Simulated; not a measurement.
The numbers below are computed, except where a source is named.
Ionisation ladder of terbium, from Tb44+ to Tb64+. Each ion is in the ground configuration listed by NIST, and IE = E(next ion) - E(this ion), with E = 0 for the bare nucleus. Level of theory: scalar-relativistic Kohn-Sham, PBE, spin-polarised, spherical densities, finite nucleus; open shells are filled with parallel spins first (spin-orbit coupling, left out, can overturn this in heavy ions); Fermi nuclear charge, rms radius 5.06 fm (a radial shooting solver on a logarithmic mesh with Libxc functionals).

species  configuration  E (hartree)  IE, Delta-SCF (eV)  -e(HOMO) (eV)     HOMO  IE, NIST (eV)    kind  error (eV)
Tb44+         [Ar] 3d3  -10087.7881              3560.8         3504.7    3d up           3573  theory       -12.2
Tb45+         [Ar] 3d2   -9956.9300              3676.2         3619.7    3d up           3698  theory       -21.8
Tb46+         [Ar] 3d1   -9821.8331              3792.2         3735.4    3d up           3814  theory       -21.8
Tb47+             [Ar]   -9682.4716              4201.3         4152.1       3p           4139  theory       +62.3
Tb48+     [Ne] 3s2 3p5   -9528.0749              4303.4         4254.4  3p down           4242  theory       +61.4
Tb49+     [Ne] 3s2 3p4   -9369.9283              4403.9         4355.9  3p down           4355  theory       +48.9
Tb50+     [Ne] 3s2 3p3   -9208.0873              4537.3         4486.4    3p up           4460  theory       +77.3
Tb51+     [Ne] 3s2 3p2   -9041.3440              4642.1         4591.5    3p up           4760  theory      -117.9
Tb52+     [Ne] 3s2 3p1   -8870.7504              4745.3         4695.6    3p up           4877  theory      -131.7
Tb53+         [Ne] 3s2   -8696.3655              5119.2         5073.1       3s           5103  theory       +16.2
Tb54+         [Ne] 3s1   -8508.2371              5231.9         5185.3    3s up           5217  theory       +14.9
Tb55+             [Ne]   -8315.9667             11918.3        11781.4       2p          11673  theory      +245.3
Tb56+     [He] 2s2 2p5   -7877.9755             12200.5        12064.3  2p down          11957  theory      +243.5
Tb57+     [He] 2s2 2p4   -7429.6172             12478.0        12344.6  2p down          12272  theory      +206.0
Tb58+     [He] 2s2 2p3   -6971.0592             12854.3        12711.7    2p up          12563  theory      +291.3
Tb59+     [He] 2s2 2p2   -6498.6728             13145.8        13004.1    2p up          13658  theory      -512.2
Tb60+     [He] 2s2 2p1   -6015.5721             13432.5        13293.7    2p up          14003  theory      -570.5
Tb61+         [He] 2s2   -5521.9357             14467.3        14358.7       2s          14434  theory       +33.3
Tb62+         [He] 2s1   -4990.2714             14751.1        14640.8    2s up        14721.0  theory       +30.1
Tb63+             [He]   -4448.1794               59917          59478       1s        59741.1  theory      +175.7
Tb64+              1s1   -2246.2762               61124          60681    1s up          61050  theory       +74.2

Reference values: NIST Atomic Spectra Database (exp. = measured, semi-emp. = semi-empirical, theory = theoretical value adopted there). The ionisation energy per charge of the ion left behind rises most, in proportion, at Tb63+ ([He]), from 234.14 to 936.20 eV. Open shells are spherical and high-spin; term and fine-structure splittings are not resolved. Spin-orbit splitting is averaged out at the scalar-relativistic level.

Cost: 21 timed runs behind this took 0.03 to 0.13 s of wall time each (median 0.1 s), on one thread (processor not recorded).
